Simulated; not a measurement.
Values are calculated unless marked as measured or tabulated.
Correlation energies from several functionals, in hartree. Species: O+ [He] 2s2 2p3; S4+ [Ne] 3s2; Zn+ [Ar] 3d10 4s1; Mn2+ [Ar] 3d5. Code: a radial shooting solver on a logarithmic mesh with Libxc functionals. Model: non-relativistic Kohn-Sham, exchange-only LDA, spin-polarised, spherical densities, point nucleus. Every spin shell is full or empty, so the densities are truly spherical. Functionals are evaluated on that one density, not self-consistently.

| functional | O+ | S4+ | Zn+ | Mn2+ |
|---|---|---|---|---|
| PW92 | -0.45793 | -1.0291 | -2.6047 | -1.9739 |
| VWN5 | -0.46057 | -1.0341 | -2.6173 | -1.9839 |
| Wigner | -0.27326 | -0.63337 | -1.5228 | -1.1250 |
| PBE | -0.18677 | -0.44731 | -1.3731 | -1.0029 |
| PBEsol | -0.22537 | -0.53227 | -1.5739 | -1.1552 |
| LYP | -0.20674 | -0.52068 | -1.3959 | -1.0324 |
| P86 | -0.20466 | -0.51808 | -1.5577 | -1.1339 |
| AM05 | -0.40872 | -0.92743 | -2.3997 | -1.8112 |
| OP (B88) | -0.20813 | -0.50202 | -1.3474 | -0.99619 |
| SCAN | -0.18885 | -0.45494 | -1.3904 | -1.0010 |
| B95 | -0.20679 | -0.55364 | -1.6445 | -1.1892 |
| Tao-Mo | -0.16035 | -0.40804 | -1.3094 | -0.94539 |

Time and hardware: 4 timed runs behind this took 0.07 to 0.16 s of wall time each, on one thread (processor not recorded).
